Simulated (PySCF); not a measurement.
Checking a proposed structure

A compound C₇H₃F₃ gives the data below (simulated from a calculation) and was assigned the structure `C#CC(C#C)=CC(F)(F)F`.

¹³C{¹H} NMR (computed): δ 160.8 (C), 110.3 (CH), 110.2 (CH), 105.9 (CH), 97.3 (C), 88.3 (C), 79.3 (C).

¹H NMR (400 MHz, computed): δ 6.73 (m, 1H), 5.75 (m, 1H), 3.63 (d, 1H).

PySCF 2.14.0 with density-fitted response routines calculation with coordinates at the GFN2-xTB level and shieldings: GIAO PBE0/pcSseg-1; non-relativistic Hamiltonian, no solvent, single conformer, one averaged value for each set of equivalent atoms.

References, each an isolated molecule treated in the same way: ¹H, ¹³C vs TMS.

(1) Compare with the shifts computed for the proposed structure, pairing carbons in order of shift.

(2) Which isomer fits?

## Answers

(1) Mapped SMILES: `[CH:1]#[C:2][C:3]([C:4]#[CH:5])=[CH:6][C:7]([F:8])([F:9])[F:10]`. Each H is labelled by its parent atom.

```tsv
atom	computed for proposal	given list	difference
C6	146.4	160.8	-14.4
C7	132.3	110.3	+22.0
C3	122.3	110.2	+12.1
C1	102.6	105.9	-3.3
C5	94.7	97.3	-2.6
C4	83.9	88.3	-4.4
C2	81.0	79.3	+1.7
```

The rms difference is 11.2 ppm and the largest +22.0 ppm at C7 (CF3 carbon). The carbon types in order of shift don't match either: CH, C, C, CH, CH, C, C for the proposal against C, CH, CH, CH, C, C, C in the data. The proposal doesn't fit.

(2) `InChI=1S/C7H3F3/c1-2-3-6(8)4-5-7(9)10/h1,3,7H/b6-3-`.

1. Carbon types of the structure: 4 × C, 3 × CH, which accounts for all hydrogens.
2. δC 160.8: fully substituted alkene carbon; as expected for a trigonal carbon in a double bond.
3. δC 110.3: alkene CH; an sp2 carbon of a C=C bond.
4. δC 110.2: propargylic sp3 CH bonded to 2 F; 2 electronegative neighbours deshield it.
5. δC 97.3, 88.3, 79.3: alkyne carbon; sp carbons lie upfield of alkene carbons because the cylindrical π system leaves one tensor component strongly shielded.

Other isomers checked: C#C/C=C/C#CC(F)(F)F (rms 12.9 ppm); C#CC#C/C=C\C(F)(F)F (rms 14.1 ppm).

The shifts were computed for this structure.

Splittings by ¹⁹F in the carbon and heteronuclear signals aren't shown, as no couplings were computed. Shifts are as computed. Against solution values, carbons near 30 ppm lie about +3 ppm off and those near 130 ppm about +5 ppm. Of 1211 compounds with measured shifts, 218 miss one by over three times the rms of a fit or turn the order of signals round; such compounds aren't used in these exercises. Multiplicities follow the n + 1 count of equivalent neighbours, as no J values were calculated; m marks all less simple cases, F and P coupling included.

Time and hardware: 4 timed runs behind this (PBE0/pcSseg-1 NMR shielding; inputs of 13 atoms) took 22 to 59 s of wall time each, on one thread of Arm Neoverse N1 or Intel Xeon 6975P-C (where recorded). Some hosts were shared, so the times are rough.
